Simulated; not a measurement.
A set of 12 reactions (hydrogenolysis), with CCSD(T)/CBS values in kJ/mol:

| reaction | ΔE |
| --- | --- |
| `C[NH][GeH2][SiH3]` + H₂ → `C[NH][GeH3]` + SiH₄ | -5.5 |
| `BC(=C)CI` + H₂ → `BC(=C)C` + HI | -52.8 |
| `CCC(C)C(C)C` + H₂ → `CCC(C)C` + `CC` | -59.9 |
| `CC1=C(F)[SiH]1F` + H₂ → `CC1=C[SiH]1F` + H–F | -106.0 |
| `BB1OC1F` + H₂ → `BB1CO1` + H–F | -87.0 |
| `Cl[BH][GaH2]` + H₂ → `[BH2][GaH2]` + HCl | 76.5 |
| `C[CH2][Mg][O]C` + H₂ → `C[O][Mg][CH3]` + CH₄ | -92.1 |
| `[CH3][GeH2][CH2]S` + H₂ → `S[CH2][GeH3]` + CH₄ | -33.1 |
| `C[Se][Al]([F])[Cl]` + H₂ → `[F][Al]([Cl])[SeH]` + CH₄ | -77.0 |
| `BOCO[SiH3]` + H₂ → BH₃ + `OCO[SiH3]` | 134.3 |
| `BC(F)Br` + H₂ → `BCBr` + H–F | -111.1 |
| `[CH3][In]([NH2])[CH2]F` + H₂ → `[CH3][InH][CH2]F` + NH₃ | 5.7 |

Computed with an electronic-structure code on PBE0-D4/def2-TZVP structures; ΔE is electronic, products minus reactants. CCSD(T)/CBS adds triple-zeta CCSD(T) − MP2 to the extrapolated MP2 energy (def2 sets, frozen cores). This one scheme is used for every species. Functionals use def2-TZVPP. B3LYP here is the variant with VWN-RPA as its local correlation; programs differ in this. def2 core potentials past Kr. For Br, Ga, Ge, I, In, Mg, Se outer-core shells are correlated without core-valence functions, which leaves a few kJ/mol of doubt a bond. Scalar relativity is left out up to krypton. One conformer a species, not always the lowest. Close contacts that the SMILES don't draw, and that count in the energies: Br···B 2.28 Å in `BC(F)Br`; Br···B 2.32 Å in `BCBr`.

Give the mean, mean absolute and largest difference (level minus CCSD(T)/CBS, kJ/mol) for: PBE-D4, r2SCAN-D4, ωB97M-V, B2PLYP, r2SCAN, PBE0, B3LYP, HF/def2-TZVPP, MP2/def2-TZVPP, SCS-MP2/def2-TZVPP, CCSD/def2-TZVPP, HF/def2-QZVPP, MP2/def2-QZVPP, MP2/CBS(def2). (An estimate is asked.)

Computed: 
```json
{"level": "PBE-D4", "mean": "7.5", "mean absolute": "9.5", "largest": "26.9"}
{"level": "r2SCAN-D4", "mean": "4.7", "mean absolute": "8.8", "largest": "25.2"}
{"level": "ωB97M-V", "mean": "0.4", "mean absolute": "6.4", "largest": "14.0"}
{"level": "B2PLYP", "mean": "-2.8", "mean absolute": "7.5", "largest": "-15.9"}
{"level": "r2SCAN", "mean": "3.3", "mean absolute": "9.4", "largest": "24.9"}
{"level": "PBE0", "mean": "-3.6", "mean absolute": "9.2", "largest": "-17.4"}
{"level": "B3LYP", "mean": "-5.8", "mean absolute": "13.2", "largest": "-27.8"}
{"level": "HF/def2-TZVPP", "mean": "-20.7", "mean absolute": "21.3", "largest": "-39.5"}
{"level": "MP2/def2-TZVPP", "mean": "2.4", "mean absolute": "3.5", "largest": "6.2"}
{"level": "SCS-MP2/def2-TZVPP", "mean": "-1.1", "mean absolute": "2.0", "largest": "-9.1"}
{"level": "CCSD/def2-TZVPP", "mean": "-5.9", "mean absolute": "6.0", "largest": "-13.6"}
{"level": "HF/def2-QZVPP", "mean": "-20.8", "mean absolute": "21.4", "largest": "-39.6"}
{"level": "MP2/def2-QZVPP", "mean": "2.8", "mean absolute": "4.7", "largest": "8.6"}
{"level": "MP2/CBS(def2)", "mean": "3.2", "mean absolute": "5.8", "largest": "11.1"}
```

The largest T1 diagnostic in the set is 0.016, for `BB1CO1` (customary mark 0.02).

CCSD(T)/CBS is a level of theory with its own doubt, and the functionals carry their triple-zeta basis error, so these figures describe this set and don't rank the functionals.

Wall times of runs on species here (2 to 23 atoms): PBE-D4/def2-TZVPP single point (33 runs), 0.1 to 20 s each on 2 to 4 threads, plus one NVIDIA H100 GPU for 2 of the runs; r2SCAN-D4/def2-TZVPP single point (33 runs), 0.2 to 22 s each on 2 to 4 threads, plus one NVIDIA H100 GPU for 2 of the runs; B97M-V/def2-TZVPP single point (27 runs), 0.15 to 17 s each on 2 to 4 threads, plus one NVIDIA H100 GPU for 2 of the runs; wB97M-V/def2-TZVPP single point (33 runs), 0.15 to 44 s each on 2 to 4 threads, plus one NVIDIA H100 GPU for 2 of the runs; PBE0-D4/def2-TZVP relaxation (33 runs), 0.15 s to 3.4 min each on 2 to 4 threads, plus one NVIDIA H100 GPU for 2 of the runs; PBE0-D4/def2-TZVP vibrational analysis (25 runs), 0.15 s to 3.2 min each on 2 to 4 threads. They ran on various AMD EPYC, Arm Neoverse and Intel Xeon processors (where recorded). Some hosts and some GPUs were shared, and the program was a development build.
